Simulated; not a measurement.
Consider the substitution at a C–C bond: `CCCCCBr` + `CCCCN` → `CCCCNCCCC` + `CBr`.

Program: an electronic-structure code. Geometries: PBE0-D4/def2-TZVP. ΔE: electronic, gas phase. CBS: MP2 limit from def2 TZ/QZ plus the TZ coupled-cluster correction, frozen cores. Functionals use def2-TZVPP. B3LYP here is the variant with VWN-RPA as its local correlation; programs differ in this. For Br outer-core shells are correlated without core-valence functions, which leaves a few kJ/mol of doubt a bond. Scalar relativity is left out up to krypton. One conformer a species, not always the lowest.

`CCCCCBr`:

```xyz
17

C    -0.702    0.277    2.448
C    -0.924    0.441    0.955
C     0.239   -0.077    0.126
C     0.019    0.086   -1.368
C     1.162   -0.395   -2.227
Br    1.416   -2.329   -2.119
H    -0.560   -0.775    2.711
H    -1.551    0.652    3.024
H     0.188    0.820    2.776
H    -1.095    1.499    0.722
H    -1.839   -0.086    0.659
H     0.407   -1.135    0.353
H     1.157    0.448    0.416
H    -0.123    1.150   -1.600
H    -0.903   -0.421   -1.671
H     0.995   -0.193   -3.283
H     2.115    0.037   -1.923
```

`CCCCN`:

Cartesian coordinates in Å:
```
C -1.360 0.127 -1.339
C -0.932 0.814 -0.053
C 0.576 0.822 0.166
C 1.208 -0.556 0.286
N 0.611 -1.312 1.377
H -1.125 -0.940 -1.319
H -0.860 0.564 -2.209
H -2.437 0.219 -1.495
H -1.412 0.322 0.796
H -1.286 1.850 -0.059
H 0.805 1.393 1.074
H 1.067 1.354 -0.658
H 1.042 -1.117 -0.638
H 2.298 -0.432 0.381
H 1.000 -2.244 1.425
H 0.807 -0.864 2.264
```

`CCCCNCCCC`:

Z-matrix (Å, degrees):
```
C
C 1 1.519
H 1 1.093 2 111.7
H 1 1.094 2 111.1 3 -120.2
H 1 1.094 2 111.1 3 120.2
C 2 1.519 1 113.1 3 -179.9
H 2 1.096 1 109.6 3 57.9
H 2 1.096 1 109.6 3 -57.9
C 6 1.525 2 112.6 1 -179.5
H 6 1.096 2 109.2 1 58.0
H 6 1.098 2 109.5 1 -58.0
N 9 1.448 6 116.8 2 178.2
H 9 1.097 6 109.2 2 -59.4
H 9 1.096 6 108.9 2 55.8
C 12 1.449 9 115.4 6 63.6
H 12 1.014 9 110.1 6 -61.3
C 15 1.519 12 111.3 9 172.2
H 15 1.102 12 113.4 9 -64.6
H 15 1.097 12 107.4 9 52.5
C 17 1.520 15 113.9 12 -64.5
H 17 1.099 15 109.0 12 58.0
H 17 1.096 15 108.7 12 172.8
C 20 1.518 17 112.8 15 177.3
H 20 1.097 17 108.8 15 -60.7
H 20 1.093 17 108.8 15 54.5
H 23 1.094 20 111.4 17 59.1
H 23 1.093 20 111.6 17 179.4
H 23 1.094 20 111.1 17 -60.6
```

`CBr`:

Cartesian coordinates in Å:
```
C 0.051 0.003 -0.178
Br -0.479 -0.031 1.680
H -0.686 -0.556 -0.747
H 1.032 -0.457 -0.255
H 0.083 1.040 -0.499
```

| level | ΔE (kcal/mol) | difference from CCSD(T)/CBS |
| --- | --- | --- |
| PBE-D4 | 6.9 | -1.1 |
| r2SCAN-D4 | 7.1 | -0.9 |
| PBE0-D4 | 7.1 | -0.9 |
| B3LYP-D4 | 6.7 | -1.3 |
| ωB97X-V | 6.7 | -1.3 |
| ωB97M-V | 7.2 | -0.8 |
| B2PLYP | 7.0 | -1.0 |
| PBE | 6.8 | -1.2 |
| r2SCAN | 7.3 | -0.7 |
| PBE0 | 7.0 | -1.0 |
| B3LYP | 6.3 | -1.7 |
| HF/def2-TZVPP | 6.0 | -2.0 |
| MP2/def2-TZVPP | 8.4 | 0.4 |
| SCS-MP2/def2-TZVPP | 7.7 | -0.3 |
| CCSD/def2-TZVPP | 7.4 | -0.6 |
| CCSD(T)/def2-TZVPP | 7.5 | -0.5 |
| HF/def2-QZVPP | 5.9 | -2.1 |
| MP2/def2-QZVPP | 8.7 | 0.7 |
| SCS-MP2/def2-QZVPP | 8.0 | 0.0 |
| HF/CBS(def2) | 5.9 | -2.1 |
| MP2/CBS(def2) | 9.0 | 1.0 |
| CCSD/CBS(def2) | 7.9 | -0.1 |
| CCSD(T)/CBS | 8.0 | 0 |

Largest T1 diagnostic among the species: 0.009.

In def2-TZVPP, CCSD(T) changes the Hartree–Fock value by +1.4 kcal/mol (the triples alone add +0.1 kcal/mol) and MP2 changes it by +2.4 kcal/mol.

CCSD(T)/CBS has its own doubt, a few kJ/mol and more with outer-core shells, so smaller differences from it don't rank the levels.

Wall times of runs on species here (5 to 28 atoms): PBE0-D4/def2-TZVPP single point (4 runs), 1.7 to 8.5 s each on 2 to 4 threads, plus one NVIDIA H100 GPU for 2 of the runs; r2SCAN-D4/def2-TZVPP single point (4 runs), 2.7 to 9.5 s each on 2 to 4 threads, plus one NVIDIA H100 GPU for 2 of the runs; B97M-V/def2-TZVPP single point (3 runs), 4.9 to 12 s each on 2 to 4 threads, plus one NVIDIA H100 GPU for 2 of the runs; wB97M-V/def2-TZVPP single point (4 runs), 6 to 12 s each on 2 to 4 threads, plus one NVIDIA H100 GPU for 2 of the runs; PBE0-D4/def2-TZVP relaxation (4 runs), 9 to 24 s each on 2 to 4 threads, plus one NVIDIA H100 GPU for 2 of the runs; CCSD(T)/def2-TZVPP single point (4 runs), 6 s to 2.9 min each on 2 to 4 threads, plus one NVIDIA H100 GPU for 2 of the runs. They ran on AMD EPYC 7R13 or Intel Xeon 6975P-C (where recorded). Some hosts and some GPUs were shared, and the program was a development build.
